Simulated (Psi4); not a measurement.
CH$_{3}$Si, charge +1, singlet, geometry from GFN2-xTB (a state made from the parent by changing its charge). Base run: R2SCAN/def2-SVP (Psi4).

Geometry (Å):
```xyz
5

C     -1.0842     0.0073    -0.0068
Si     0.7839    -0.0053     0.0049
H     -1.4888    -0.6015    -0.8251
H     -1.4822     1.0222    -0.1310
H     -1.4983    -0.3907     0.9281
```
Charge +1, spin multiplicity 1.
All else is at Psi4's defaults (density fitting).
Base energy -328.86704 Eh.

Each row names what was changed in the base input (with any setting that the change needs).

| change | ΔE vs base (µEh) | SCF cycles | grid points | basis functions | outcome |
|---|---|---|---|---|---|
| base | 0.0 | 8 | 108309 | 47 | converged |
| dft_spherical_points = 194 | -0.4 | 8 | 69825 | 47 | converged |
| dft_radial_points = 150 | 51.9 | 8 | 215228 | 47 | converged |
| damping_percentage = 20 | 1.4 | 18 | 108309 | 47 | converged |
| cholesky_tolerance = 1e-6 (with scf_type cd) | 45.0 | 8 | 108309 | 47 | converged |
| cholesky_tolerance = 1e-3 (with scf_type cd) | ? | 8 | 108309 | 47 | converged |
| dft_radial_scheme = multiexp | 47.2 | 8 | 112735 | 47 | converged |
| soscf = true | - | - | - | 47 | stopped with an error |
| level_shift = 0.3 | 0.0 | 7 | 108309 | 47 | converged |
| puream = false | ? | 8 | 108309 | ? | converged |
| e_convergence = 1e-10 | 0.0 | 9 | 108309 | 47 | converged |
| guess = sapgau | 0.0 | 8 | 108309 | 47 | converged |
| basis_guess = sto-3g | 0.0 | 7 | 108309 | 47 | converged |

Some entries are withheld; supply them.


- cholesky_tolerance = 1e-3 (with scf_type cd), ΔE vs base (µEh): -1008
- puream = false, ΔE vs base (µEh): -7906
- puream = false, basis functions: 49

- soscf = true: ended with `Fatal Error: Vx: RKS does not support rotated V builds for MGGA's`
